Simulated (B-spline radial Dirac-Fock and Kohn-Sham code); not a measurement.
## Internal conversion coefficients of Sg at 927 keV

Z = 106 (seaborgium), transition energy 927 keV. Level of theory: a Dirac-Hartree-Slater potential of the neutral atom with a Latter tail (no hole, which puts coefficients of high multipoles low close above an edge), finite nucleus with surface currents; an atomic code on a B-spline grid. Subshells that would emit electrons below 1 keV are left out.

Input of the calculation (task.json; shells as n, l, electrons):

```json
{"items": [{
  "Z": 106,
  "q": 0,
  "cfg": [[1, 0, 2], [2, 0, 2], [2, 1, 6], [3, 0, 2], [3, 1, 6], [3, 2, 10], [4, 0, 2], [4, 1, 6], [4, 2, 10], [4, 3, 14], [5, 0, 2], [5, 1, 6], [5, 2, 10], [5, 3, 14], [6, 0, 2], [6, 1, 6], [6, 2, 4], [7, 0, 2]],
  "A": 269,
  "rrms": 5.9666,
  "do": "conversion",
  "gamma": [927.0],
  "edges": {"K": 165705.42, "L1": 32891.52, "L2": 32000.61, "L3": 23958.97, "M1": 8699.21, "M2": 8263.69, "M3": 6339.07, "M4": 5644.81, "M5": 5292.63, "N1": 2413.63, "N2": 2202.87, "N3": 1664.25, "N4": 1330.63, "N5": 1238.29, "N6": 797.77, "N7": 771.04, "O1": 590.79, "O2": 499.12, "O3": 351.33, "O4": 216.27, "O5": 194.6, "P1": 96.06, "P2": 65.76}
}]}
```

Run with: `python xray2_run.py task.json out`

```csv
subshell,electron energy (keV),E1,E5,M1,M2,M4
K,761.29,0.00579,0.138,0.123,0.238,0.540
L1,894.11,0.000927,0.0706,0.0244,0.0569,0.197
L2,895.00,0.000196,0.144,0.00456,0.0122,0.0674
L3,903.04,5.41e-05,0.00990,5.73e-05,0.000812,0.0303
M1,918.30,0.000220,0.0205,0.00598,0.0144,0.0539
M2,918.74,5.26e-05,0.0433,0.00126,0.00346,0.0200
M3,920.66,1.58e-05,0.00322,1.69e-05,0.000252,0.0100
M4,921.36,2.27e-07,0.000463,2.78e-07,4.98e-06,0.000259
M5,921.71,2.97e-07,6.82e-05,2.46e-07,5.41e-07,4.89e-05
total,,0.00737,0.457,0.162,0.334,0.953
```

Task: For a pure E5 transition, what fraction of decays emits a photon?

Result: 1/(1 + α) = 0.686 with the total α = 0.457; the total includes the outer subshells that are not listed.
